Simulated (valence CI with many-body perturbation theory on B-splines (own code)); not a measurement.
## Energy levels of Bk57+

Computed by relativistic CI+MBPT: four valence electrons over a frozen Dirac-Fock core [Kr], a basis of 9 s, 9 p, 10 d, 8 f, 5 g, 3 h, 1 i functions for each j, with the one-electron correlation potential Σ1 (screened to all orders), the two-electron term Σ2, the three-electron term Σ3, Breit, model QED; selected single and double excitations, second order for the rest (own B-spline code, finite nucleus).

No measured spectrum was set against this ion. As an estimate, large intervals hold to a few tenths of a per cent, small ones and those within an open d or f shell to about a per cent. The list stops below the first excitations out of the core. Only levels of the ground parity were solved; by the run's estimate the other parity begins above the list, which can be wrong where configurations are misplaced.

Levels 1 to 19 of 19, with energies above the lowest level, (4d3/2^4) J=0. "Leading %" is the weight of the configuration and term that name the level; weights of strongly mixed levels are sums over their largest components and can fall short. In the jj column 3d3/2^4 stands for four electrons in 3d with j = 3/2. Lifetimes count E1, E2, E3, M1 and M2 decay at the calculated energies, and are blank where another channel may lead or the interval is too uncertain; long ones can be off by a factor of two.

| No. | Configuration | Term | J | E (cm⁻¹) | Leading % | Lifetime | g | Leading jj |
| --- | --- | --- | --- | --- | --- | --- | --- | --- |
| 1 | 4d4 | 3P | 0 | 0 | 61 |  |  | 4d3/2^4 (99 %) |
| 2 | 4d4 | 5D | 1 | 573790 | 53 | 229 ns | 1.493 | 4d3/2^3 4d5/2 (100 %) |
| 3 | 4d4 | 3F | 4 | 632320 | 27 |  | 1.051 | 4d3/2^3 4d5/2 (100 %) |
| 4 | 4d4 | 5D | 2 | 648600 | 24 | 92.9 μs | 1.171 | 4d3/2^3 4d5/2 (98 %) |
| 5 | 4d4 | 3F | 3 | 661860 | 32 |  | 1.091 | 4d3/2^3 4d5/2 (99 %) |
| 6 | 4d4 | 5D | 2 | 1185800 | 61 | 140 ns | 1.343 | 4d3/2^2 4d5/2^2 (99 %) |
| 7 | 4d4 | 5D | 0 | 1188600 | 68 | 107 ns |  | 4d3/2^2 4d5/2^2 (99 %) |
| 8 | 4d4 | 3H | 4 | 1205200 | 41 | 228 ns | 1.132 | 4d3/2^2 4d5/2^2 (99 %) |
| 9 | 4d4 | 5D | 3 | 1211700 | 47 | 230 ns | 1.194 | 4d3/2^2 4d5/2^2 (98 %) |
| 10 | 4d4 | 3H | 5 | 1230700 | 65 | 479 ns | 1.082 | 4d3/2^2 4d5/2^2 (100 %) |
| 11 | 4d4 | 1I | 6 | 1247300 | 56 |  | 1.064 | 4d3/2^2 4d5/2^2 (100 %) |
| 12 | 4d4 | 3D | 1 | 1254100 | 46 | 259 ns | 1.026 | 4d3/2^2 4d5/2^2 (99 %) |
| 13 | 4d4 | 3F | 3 | 1264800 | 45 | 374 ns | 1.040 | 4d3/2^2 4d5/2^2 (99 %) |
| 14 | 4d4 | 3G | 4 | 1272600 | 50 | 1.20 μs | 1.032 | 4d3/2^2 4d5/2^2 (99 %) |
| 15 | 4d4 | 3F | 2 | 1279200 | 34 | 772 ns | 1.064 | 4d3/2^2 4d5/2^2 (99 %) |
| 16 | 4d4 | 3F | 2 | 1336700 | 55 | 234 ns | 0.957 | 4d3/2^2 4d5/2^2 (99 %) |
| 17 | 4d4 | 3F | 4 | 1359500 | 64 | 857 ns | 1.168 | 4d3/2^2 4d5/2^2 (99 %) |
| 18 | 4d4 | 1D | 2 | 1420600 | 53 | 4.72 μs | 1.080 | 4d3/2^2 4d5/2^2 (98 %) |
| 19 | 4d4 | 1S | 0 | 1501500 | 58 | 1.09 μs |  | 4d3/2^2 4d5/2^2 (97 %) |

The ionisation energy to 4d3 2D_3/2 of the next ion comes out as 3631.5 eV (NIST: 3630 ± 6 eV (theoretical)). All 19 levels together are meant to be complete up to 1614000 cm⁻¹.

The run behind this needed 1.7 min of wall time on one thread of Arm Neoverse V2. The host was shared with other jobs.
